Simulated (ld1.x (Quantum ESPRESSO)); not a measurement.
## Before and after: TM potential for polonium

```json
{"Element": "polonium", "Generator": "ld1.x (Quantum ESPRESSO) 7.5", "Type": "norm-conserving Troullier–Martins (Kleinman–Bylander form)", "Functional": "LDA (PZ)", "Relativity": "scalar-relativistic", "Frozen core": "[Xe] 4f14", "Valence charge": "16", "Reference configuration": "5d10 6s2 6p2.5 (charge +1.5)", "Partial waves": "6s (bound): rc 1.55 bohr; 6p (bound): rc 1.75 bohr; 5d (bound): rc 1.20 bohr", "Local potential": "all-electron potential smoothed inside 1.20 bohr (lloc = -2)", "Core correction": "Bessel-smoothed model core inside 1.20 bohr"}
```

All-electron outer shells of the reference configuration (LDA (PZ), scalar-relativistic, ld1.x):

| shell | level (eV) | outermost node (bohr) | outermost maximum (bohr) |
| --- | --- | --- | --- |
| 5p | -119.66 | 0.47 | 0.83 |
| 5d | -46.64 | 0.50 | 0.99 |
| 6s | -29.73 | 0.95 | 1.77 |
| 6p | -17.26 | 1.10 | 2.19 |

Change: local potential the d channel.

Cutoffs: the cutoffs (Ry, on a coarse ladder) from which the occupation-weighted sum of valence levels, in a spherical-Bessel basis at the reference potential, stays within 10 and 1 mRy of its value at 400 Ry; they do not see the model core or the augmentation charge, which bear on the density cutoff. Errors are all-electron minus pseudo energies relative to the spin-unpolarised reference configuration.

Q: How do hardness, ghosts and transferability respond?

A: The potential gets neither clearly harder nor softer (100 Ry and 140 Ry → 100 Ry and 140 Ry); both files keep a bound ghost (p, s); of the 9 tests that both files solve, the error grows in 0 and shrinks in 3 by more than 15 % and 0.3 meV (median size 28.3 → 23.6 meV).

| quantity | base | changed |
| --- | --- | --- |
| cutoff, loose | 100 Ry | 100 Ry |
| cutoff, tight | 140 Ry | 140 Ry |
| bound ghosts | s, p | s, p |
| error for 5d10 6s2 6p4, meV [ΔE -17.04 eV] | -28 | -24 |
| error for 5d10 6s2 6p3, meV [ΔE -7.61 eV] | -0.4 | +0.1 |
| error for 5d10 6s2 6p2, meV [ΔE 9.67 eV] | -7.8 | -7.5 |
| error for 5d10 6s2 6p3.5, meV [ΔE -13.25 eV] | -9.8 | -7.9 |
| error for 5d9 6s2 6p5, meV [ΔE 12.24 eV] | -314 | -306 |
| error for 5d10 6s2 6p0, meV [ΔE 70.56 eV] | -33 | -35 |
| error for 5d10 6s2 6p1, meV [ΔE 35.55 eV] | -33 | -32 |
| error for 5d10 6s2 6p2.5 (spin-polarised), meV [ΔE -0.91 eV] | -1.4 | -1.2 |
| error for 5d10 6s2 6p4 (spin-polarised), meV [ΔE -17.48 eV] | -39 | -32 |
| s: phases at 1.89 bohr within 0.05 rad from the reference energy up to (Ry; the scan ends near 5) | 4.5 | 4.7 |
| p: phases at 1.89 bohr within 0.05 rad from the reference energy up to (Ry; the scan ends near 5) | -0.5 | -0.4 |
| d: phases at 1.89 bohr within 0.05 rad from the reference energy up to (Ry; the scan ends near 5) | 3.0 | 2.9 |

 A true bound ghost makes a file unfit for plane-wave use even where its test errors are small: the radial tests pick states by their node count and pass the ghost by.

The phases are scanned on a grid, which can step over a narrow ghost, so a range of agreement may be shorter than given.

Timing: two timed runs behind this took 2.5 s of wall time each, on one thread (processor not recorded).
